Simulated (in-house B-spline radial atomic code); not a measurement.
**Ionising U2+ with different functionals**

Computed with a B-spline radial code for spherical atoms: four-component Dirac-Coulomb Hamiltonian, Fermi nucleus of rms radius 5.8571 fm, spin-restricted, spherical fractional occupations for the functionals, and exact exchange of hybrids averaged over the configuration. The ionisation energy is the difference of two self-consistent energies, [Rn] 5f4 → [Rn] 5f3, without Breit or QED terms; ε is the level of the shell that loses the electron (mean over j). The electron is taken from both j subshells in proportion to 2j + 1, so the result is a j average, not the step between ground levels.

```tsv
method	rung	ΔSCF (eV)	-ε(5f) (eV)
PBE0	global hybrid	?	?
BHandHLYP	global hybrid	18.10	16.05
LC-wPBE	range-separated hybrid	?	?
HSE06	range-separated hybrid	18.71	14.28
```

(1) What does PBE0 give?

(2) What does LC-wPBE give?

(3) Among the functionals, which spreads more, the ΔSCF values or the orbital energies?

(4) How do they compare with the NIST value?

Results:

(1) ΔSCF 18.74 eV, and -ε(5f) = 14.71 eV.

(2) ΔSCF 18.66 eV, and -ε(5f) = 17.44 eV.

(3) The orbital energies: ΔSCF values span about 0.64 eV and the orbital energies 3.16 eV; here energy differences depend much less on the functional than eigenvalues do.

(4) NIST lists 19.8 eV ± 0.3 (measured, ground level to ground level). Errors run from -1.70 to -1.06 eV. The correlated functionals all miss on the same side by more than they spread, so the cause is common to them (Breit-QED terms, spin polarisation, the choice among j levels, multiplet and fine-structure energies, or a listed next ion that isn't the cheapest removal here) and closeness doesn't rank the functionals.

Time and hardware: 4 timed runs behind this needed 6 to 32 s of wall time each, on one thread (processor not recorded).
